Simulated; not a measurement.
Consider the redistribution: `[CH3][GeH]1[CH2][NH]1` + `F[SiH](Cl)O[SiH3]` → `[SiH3][GeH]1[CH2][NH]1` + `CO[SiH](F)Cl`.

Computed with an electronic-structure code on PBE0-D4/def2-TZVP structures; ΔE is electronic, products minus reactants. CBS: MP2 limit from def2 TZ/QZ plus the TZ coupled-cluster correction, frozen cores. DFT in def2-TZVPP. For Ge outer-core shells are correlated without core-valence functions, which leaves a few kJ/mol of doubt a bond. Scalar relativity is left out up to krypton. Each species was taken in one conformer, which may not be the lowest.

```csv
level,ΔE (kJ/mol)
PBE-D4,134.8
PBE0-D4,146.3
ωB97X-V,158.4
MP2/def2-TZVPP,173.5
MP2/def2-QZVPP,175.0
HF/CBS(def2),184.0
MP2/CBS(def2),174.5
CCSD/CBS(def2),169.0
```

Question: What does CCSD(T)/CBS give? (Estimate.)

Answer: The calculation gave: +164.9 kJ/mol. The listed levels differ from it by -30.1, -18.6, -6.5, 8.6, 10.1, 19.1, 9.6, 4.1 kJ/mol.

Largest T1 diagnostic among the species: 0.013.

From PBE to PBE0 (25 % exact exchange), in def2-TZVPP and without D4, ΔE moves by +11.5 kJ/mol. In def2-TZVPP, CCSD(T) changes the Hartree–Fock value by −17.3 kJ/mol (the triples alone add −4.1 kJ/mol) and MP2 changes it by −7.7 kJ/mol.

CCSD(T)/CBS has its own doubt, a few kJ/mol and more with outer-core shells, so smaller differences from it don't rank the levels.

Wall-clock times of runs on species here (9 to 11 atoms): PBE-D4/def2-TZVPP single point (4 runs), 1.1 to 2.9 s each; PBE0-D4/def2-TZVP vibrational analysis (3 runs), 58 s to 1.8 min each. They ran on 4 threads of various Arm Neoverse and Intel Xeon processors. The hosts were shared with other jobs. The program was a development build.
